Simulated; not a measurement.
Reactions of `FB[CH2][GeH3]`.

Gas-phase electronic energies from the program, PBE0-D4/def2-TZVP geometries. CBS: MP2 limit from def2 TZ/QZ plus the TZ coupled-cluster correction, frozen cores. This one scheme is used for every species. Functionals use def2-TZVPP. def2 core potentials past Kr. For Ge, Te outer-core shells are correlated without core-valence functions, which leaves a few kJ/mol of doubt a bond. Scalar relativity is left out up to krypton. One conformer a species, not always the lowest.

```tsv
reaction	MP2/CBS(def2) (kJ/mol)	PBE0-D4 (kJ/mol)	CCSD(T)/CBS(def2) (kJ/mol)
`FB[CH2][GeH3]` + `[SiH3]S` → `[SiH3][S][GeH3]` + `CBF`	-55	-57	-52
`FB[CH2][GeH3]` + CH₃OH → `COBF` + `[CH3][GeH3]`	-130	-128	-130
`FB[CH2][GeH3]` + `F[SiH](F)S` → `F[SiH](F)[S][GeH3]` + `CBF`	-57	-60	-55
`FB[CH2][GeH3]` + `O[SiH2]S` → `O[SiH2]SBF` + `[CH3][GeH3]`	-55	-54	-52
`FB[CH2][GeH3]` + H₂Te → `[GeH3][CH2][TeH]` + `BF`	53	72	59
`FB[CH2][GeH3]` + HCl → `[Cl][GeH3]` + `CBF`	-70	-75	-69
`FB[CH2][GeH3]` + `BO` → `O[BH][GeH3]` + `CBF`	15	3	9
`FB[CH2][GeH3]` + `O[SiH2]O` → `O[SiH2]OBF` + `[CH3][GeH3]`	-121	-120	-122
`FB[CH2][GeH3]` + `O[SiH3]` → `FBO[SiH3]` + `[CH3][GeH3]`	-126	-125	-127
`FB[CH2][GeH3]` + `CCO` → `CC[O][GeH3]` + `CBF`	-24	-21	-24
```

Largest T1 diagnostic: 0.014, for `BO`.

Wall-clock times of runs on species here (2 to 12 atoms): PBE0-D4/def2-TZVPP single point (24 runs), 0.2 to 4.7 s each; PBE0-D4/def2-TZVP vibrational analysis (21 runs), 1.5 s to 2.9 min each. They ran on 2 to 4 threads of various AMD EPYC, Arm Neoverse and Intel Xeon processors (where recorded). Some hosts were shared, and the program was a development build.
